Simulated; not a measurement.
All-electron atom: Po4+ in [Hg].

Calculated with a radial shooting solver on a logarithmic mesh with Libxc functionals: Dirac Kohn-Sham, LDA (Slater exchange, Perdew-Wang correlation), spin-unpolarised, spherical densities, finite nucleus; Fermi nuclear charge, rms radius 5.5628 fm.

Energy parts (hartree):
part                       energy
total                 -22225.3601
kinetic                26071.2164
electron-nucleus      -56304.7809
Hartree                 8402.0877
exchange-correlation    -393.8833

Orbitals (lengths in bohr, moments of r in powers of bohr):
\begin{tabular}{lrrrr}
orbital & occ. & eigenvalue (hartree) & <r^2> & small-component weight \\ \hline
1s1/2 & 2 & -3417.869 & 0.0003362 & 1.03e-01 \\
2s1/2 & 2 & -617.6559 & 0.005025 & 2.39e-02 \\
2p1/2 & 2 & -594.2721 & 0.003519 & 2.40e-02 \\
2p3/2 & 4 & -504.1055 & 0.004697 & 2.10e-02 \\
3s1/2 & 2 & -151.0212 & 0.03254 & 8.07e-03 \\
3p1/2 & 2 & -140.3388 & 0.02947 & 8.03e-03 \\
3p3/2 & 4 & -120.0855 & 0.03576 & 7.14e-03 \\
3d3/2 & 4 & -102.4467 & 0.02717 & 7.04e-03 \\
3d5/2 & 6 & -98.16561 & 0.02886 & 6.80e-03 \\
4s1/2 & 2 & -36.24788 & 0.1549 & 2.82e-03 \\
4p1/2 & 2 & -31.56828 & 0.1564 & 2.72e-03 \\
4p3/2 & 4 & -26.53370 & 0.1870 & 2.38e-03 \\
4d3/2 & 4 & -18.88638 & 0.1923 & 2.17e-03 \\
4d5/2 & 6 & -17.94654 & 0.2027 & 2.09e-03 \\
4f5/2 & 6 & -7.98848 & 0.2161 & 1.73e-03 \\
5s1/2 & 2 & -7.80257 & 0.7332 & 7.96e-04 \\
4f7/2 & 8 & -7.76852 & 0.2221 & 1.70e-03 \\
5p1/2 & 2 & -6.14500 & 0.8280 & 7.08e-04 \\
5p3/2 & 4 & -5.13547 & 1.005 & 5.97e-04 \\
5d3/2 & 4 & -2.78465 & 1.480 & 4.12e-04 \\
5d5/2 & 6 & -2.65414 & 1.577 & 3.88e-04 \\
6s1/2 & 2 & -1.99546 & 3.937 & 1.66e-04 \\
6p1/2 & 0 & -1.57386 & 4.985 & 1.32e-04 \\
6p3/2 & 0 & -1.41981 & 5.909 & 1.14e-04 \\
6d3/2 & 0 & -0.89377 & 10.24 & 7.27e-05 \\
6d5/2 & 0 & -0.87512 & 10.67 & 7.09e-05 \\
7s1/2 & 0 & -0.84741 & 15.70 & 5.58e-05 \\
5f5/2 & 0 & -0.76354 & 7.327 & 8.08e-05 \\
5f7/2 & 0 & -0.75878 & 7.471 & 7.87e-05 \\
\end{tabular}

The highest occupied level is 6s1/2 at -54.299 eV. The density falls to 0.001 e/bohr^3 at r = 3.27 bohr. For comparison, the ionisation energy in NIST's Atomic Spectra Database is 57 eV (theoretical). In exact Kohn-Sham theory the highest level is minus the ionisation energy, but local and semilocal functionals leave it too shallow, through self-interaction and a potential that decays too fast; potentials with the right tail come closer. The electron density at the nucleus is 3.203e+06 e/bohr^3.

The run behind this took 0.24 s (wall time) on one thread of Arm Neoverse N1. The host was shared with other jobs, which can slow a run.
